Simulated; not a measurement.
Reactions of `B[CH2][SnH2][CH3]`.

Calculated with an electronic-structure code (gas phase, PBE0-D4/def2-TZVP geometries, no zero-point term in ΔE). CCSD(T)/CBS is the MP2 limit (def2-TZVPP, def2-QZVPP) plus CCSD(T) − MP2 in def2-TZVPP, frozen cores. This one scheme is used for every species. Functionals use def2-TZVPP. Elements past krypton have def2 core potentials. For Ga, Ge, Se, Sn outer-core shells are correlated without core-valence functions, which leaves a few kJ/mol of doubt a bond. Scalar relativity is left out up to krypton. Each species was taken in one conformer, which may not be the lowest.

```
                                                                       reaction  CCSD(T)/CBS(def2) (kJ/mol)
                         `B[CH2][SnH2][CH3]` + H₂Se → `[CH3][SnH2][SeH]` + `BC`                         -65
    `B[CH2][SnH2][CH3]` + `C=C([SiH3])S` → `BSC(=C)[SiH3]` + `[CH3][SnH2][CH3]`                           ?
`B[CH2][SnH2][CH3]` + `O=[CH][GeH3]` → `[BH2][GeH2][CH]=O` + `[CH3][SnH2][CH3]`                          47
                            `B[CH2][SnH2][CH3]` + H₂ → `[CH3][SnH2][CH3]` + BH₃                           ?
             `B[CH2][SnH2][CH3]` + `[OH][AlH2]` → `[CH3][SnH2][O][AlH2]` + `BC`                         -18
                      `B[CH2][SnH2][CH3]` + `N=CO` → `[CH3][SnH2][O]C=N` + `BC`                          -3
                    `B[CH2][SnH2][CH3]` + `[GaH3]` → `[CH3][SnH2][GaH2]` + `BC`                         -36
`B[CH2][SnH2][CH3]` + `O=[C](O)[GeH3]` → `BO[C](=O)[GeH3]` + `[CH3][SnH2][CH3]`                         -69
                  `B[CH2][SnH2][CH3]` + `CBCF` → `BC(F)BC` + `[CH3][SnH2][CH3]`                           ?
                                `B[CH2][SnH2][CH3]` + H₂ → `[CH3][SnH3]` + `BC`                           5
```

Problem. Fill in the missing values. (Best estimate.)

Solution. The calculation gave: `B[CH2][SnH2][CH3]` + `C=C([SiH3])S` → `BSC(=C)[SiH3]` + `[CH3][SnH2][CH3]`: -69.0 kJ/mol; `B[CH2][SnH2][CH3]` + H₂ → `[CH3][SnH2][CH3]` + BH₃: +26.1 kJ/mol; `B[CH2][SnH2][CH3]` + `CBCF` → `BC(F)BC` + `[CH3][SnH2][CH3]`: +21.9 kJ/mol.

Largest T1 diagnostic: 0.016, for `[BH2][GeH2][CH]=O`.

Wall-clock times of runs on species here (2 to 13 atoms): PBE0-D4/def2-TZVPP single point (22 runs), 0.05 to 6.5 s each; MP2/def2-QZVPP single point (15 runs), 4.7 s to 2.5 min each; PBE0-D4/def2-TZVP relaxation (22 runs), 0.15 s to 3.3 min each; CCSD(T)/def2-TZVPP single point (22 runs), 0.1 s to 9.9 min each. They ran on 2 to 4 threads of various AMD EPYC, Arm Neoverse and Intel Xeon processors (where recorded). Some hosts were shared, and the program was a development build.
